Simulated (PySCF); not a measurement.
Species: Cu(hfac)(CNtBu), C₁₀H₁₀CuF₆NO₂ (singlet state).
Bonds: Cu1–O2, Cu1–O14, Cu1–C16, O2–C3, C3–C4, C3–C8, C4–F5, C4–F6, C4–F7, C8–C9, C9–C10, C9–O14, C10–F11, C10–F12, C10–F13, C16–N17, N17–C18, C18–C19, C18–C20, C18–C21. Hydrogens: H15 on C8; H22, H23, H24 on C19; H25, H26, H27 on C20; H28, H29, H30 on C21.

Method used: PySCF, PBE0-D3(BJ)/def2-SVP geometry optimisation, gas phase.

(1) How far are the bound atoms from Cu1?

(2) List the angles at Cu1.

(3) What is the shape at Cu1?

(4) What are the other bond lengths?

(5) Give some angles away from the centre.

(6) What are the rotational constants (commonest isotopes, rigid rotor)?

## Answers

(1) 3 atoms: C16 1.826 Å, O2 1.986 Å, O14 1.997 Å. The nearest atom not counted as bound is C3, at 2.88 Å (others tie with it).

(2) 
```
      angle  degrees  distance of the outer atoms (Å)
 O2–Cu1–C16    136.8                             3.54
O14–Cu1–C16    130.8                             3.48
 O2–Cu1–O14     92.4                             2.87
```

(3) Planar: angles 136.8°, 130.8° and 92.4°, sum 360.0°, 0.01 Å off the plane of its three neighbours.

(4) O2–C3, C9–O14 1.248 Å; C3–C4, C9–C10 1.541 Å; C3–C8, C8–C9 1.402 Å; C4–F5, C10–F11 1.323 Å; C4–F6 and 3 like bonds 1.336 Å; C16–N17 1.167 Å; N17–C18 1.432 Å; C18–C19, C18–C20, C18–C21 1.530 Å. (A selection.)

(5) Cu1–O2–C3 124.3°, O2–C3–C4 115.6°, O2–C3–C8 128.5°, C4–C3–C8 115.9°, C3–C4–F5 111.6°, C3–C4–F6 110.4°, F5–C4–F6 108.2°, C3–C8–C9 122.4°, Cu1–C16–N17 178.0°, C16–N17–C18 179.1°.

(6) A = 356.4, B = 137.0, C = 104.9 MHz: an asymmetric top.

Point group: C1 (no symmetry element, even within 0.4 Å). Charge 0, singlet. PBE0-D3(BJ)/def2-SVP frequencies: not computed here.

Run time: the PBE0-D3(BJ)/def2-SVP geometry optimisation behind this (30 atoms in its input) needed 11 min (wall time) on 2 threads of Intel Xeon 6975P-C, with a peak memory of 4 GiB. The host was shared with other jobs, which can slow a run.
